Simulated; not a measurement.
The nobelium ion No2.8+, 99.2 electrons, occupied as [Rn] 5f(up 7, down 6.2) (fractional occupations, a model configuration). Calculated with a radial shooting solver on a logarithmic mesh with Libxc functionals: non-relativistic Kohn-Sham, PBE, spin-polarised, spherical densities, point nucleus; relativity is left out, which matters for an element this heavy.

Unscreened Slater integrals over Kohn-Sham orbitals (hartree). They are taken over the spin-up orbitals.

integral      value
F0(5f,5f)   0.96150
F2(5f,5f)   0.48136
F4(5f,5f)   0.31637
F6(5f,5f)   0.23318
F0(5f,6p)   0.65625
F2(5f,6p)   0.25284
G2(5f,6p)   0.12741
G4(5f,6p)  0.099011
F0(5f,6s)   0.71404
G3(5f,6s)   0.14338
F0(6p,6p)   0.55493
F2(6p,6p)   0.30498
F0(6p,6s)   0.58378
G1(6p,6s)   0.40356
F0(6s,6s)   0.61905

Derived for the open shells (J is the average intra-shell exchange parameter used in DFT+U). 5f: F4/F2 = 0.657, F6/F2 = 0.484, J = (286 F2 + 195 F4 + 250 F6)/6435 = 0.04004 hartree.

The calculation behind this took 0.31 s of wall time on one thread (processor not recorded).
